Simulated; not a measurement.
Reaction (formal hydrolysis of the Al–C bond): `N=[CH][AlH][OH]` + H₂O → `[OH][AlH][OH]` + `C=N`

Computed with an electronic-structure code on PBE0-D4/def2-TZVP structures; ΔE is electronic, products minus reactants. CBS: MP2 limit from def2 TZ/QZ plus the TZ coupled-cluster correction, frozen cores. This one scheme is used for every species. Functionals use def2-TZVPP. HSE06 is defined as in plane-wave codes. One conformer a species, not always the lowest.

`N=[CH][AlH][OH]`:

```xyz
8

N    -1.914    0.328   -0.191
C    -1.058    0.222    0.749
Al    0.848   -0.131    0.380
O     1.096   -0.256   -1.293
H    -1.471    0.206   -1.106
H    -1.471    0.343    1.760
H     2.034   -0.289    1.417
H     1.935   -0.423   -1.717
```

H₂O:

Z-matrix (Å, degrees):
```
O
H 1 0.960
H 1 0.960 2 105.1
```

`[OH][AlH][OH]`:

```xyz
6

O     0.354    0.682    1.299
Al   -0.569    0.121   -0.003
O     0.058   -0.770   -1.297
H     1.291    0.555    1.428
H    -2.100    0.447   -0.011
H     0.967   -1.036   -1.416
```

`C=N`:

Cartesian coordinates in Å:
```
C 0.350 0.141 -0.099
N -0.403 -0.735 0.405
H 0.007 1.079 -0.550
H 1.429 -0.028 -0.095
H -1.383 -0.457 0.338
```

CCSD(T)/CBS gives -1.52 eV.

Problem. Another level gave -1.56 eV. Which?
A. HF/def2-TZVPP
B. BLYP/def2-TZVPP
C. PBE-D4/def2-TZVPP
D. HSE06/def2-TZVPP

Solution. B. BLYP -1.56, HF/def2-TZVPP -1.69, PBE-D4 -1.43, HSE06 -1.48 eV.

Largest T1 diagnostic among the species: 0.013.

At CCSD(T), def2-SVP lies −0.05 eV from the extrapolated value and def2-TZVPP −0.02 eV. From BLYP to BHLYP (50 % exact exchange), in def2-TZVPP and without D4, ΔE moves by −0.07 eV. Leaving LDA and LC-ωPBE aside and taking each functional with its dispersion term where it has one, the values, not all of them listed here, spread over 0.20 eV, from BHLYP-D4 to revPBE-D4.

CCSD(T)/CBS has its own doubt, a few kJ/mol and more with outer-core shells, so smaller differences from it don't rank the levels.

Wall-clock times of runs on species here (3 to 8 atoms): CCSD(T)/def2-SVP single point (4 runs), 0.15 to 1.7 s each; revPBE-D4/def2-TZVPP single point (4 runs), 0.2 to 1.8 s each; BHLYP-D4/def2-TZVPP single point (4 runs), 0.25 to 1.9 s each; LC-wPBE/def2-TZVPP single point (2 runs), 0.45 to 2.1 s each; CCSD(T)/def2-TZVPP single point (4 runs), 0.3 to 37 s each; PBE0-D4/def2-TZVP vibrational analysis (4 runs), 0.8 to 77 s each. They ran on 2 to 4 threads of Arm Neoverse V2 or Intel Xeon 6975P-C (where recorded). Some hosts were shared, so the times are rough. The program was a development build.
